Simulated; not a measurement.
Effect of the nuclear size on the francium ion Fr+, [Rn]. Calculated with a radial shooting solver on a logarithmic mesh with Libxc functionals: Dirac Kohn-Sham, BLYP, spin-unpolarised, spherical densities, finite nucleus; Fermi nuclear charge, rms radius 5.6951 fm. The rms radius is varied about that value; shifts are against it.

rms radius (fm)  total energy shift (eV)  density at nucleus (e/bohr^3)  1s1/2 shift (meV)  2s1/2 shift (meV)  5p1/2 shift (meV)  6s1/2 shift (meV)  6p1/2 shift (meV)  6p3/2 shift (meV)  7s1/2 (empty) shift (meV)
5.0402                             -48.1                      4.344e+06             -18900              -3020             -0.313              -6.88              0.192              0.579                     -0.875
5.2338                             -34.2                      4.264e+06             -13400              -2150             -0.224              -4.89              0.137              0.412                     -0.622
5.6951                                 0                      4.088e+06              0.000              0.000              0.000              0.000              0.000              0.000                      0.000
6.145                               34.7                      3.936e+06              13600               2180              0.234               4.96             -0.138             -0.418                      0.632
6.2703                              44.6                      3.897e+06              17500               2800              0.302               6.38             -0.177             -0.537                      0.812

Slopes of the eigenvalues against <r^2> in GHz/fm^2, as finite differences over the two radii next to the reference (eigenvalue slopes, not the field-shift constants of lines): 1s1/2 631000, 2s1/2 101000, 5p1/2 10.7, 6s1/2 230, 6p1/2 -6.40, 6p3/2 -19.4, 7s1/2 (empty) 29.2.

Timing: 5 timed runs behind this needed 0.17 to 0.18 s of wall time each (median 0.17 s), on one thread of Arm Neoverse V2. The hosts were shared, so the times are rough.
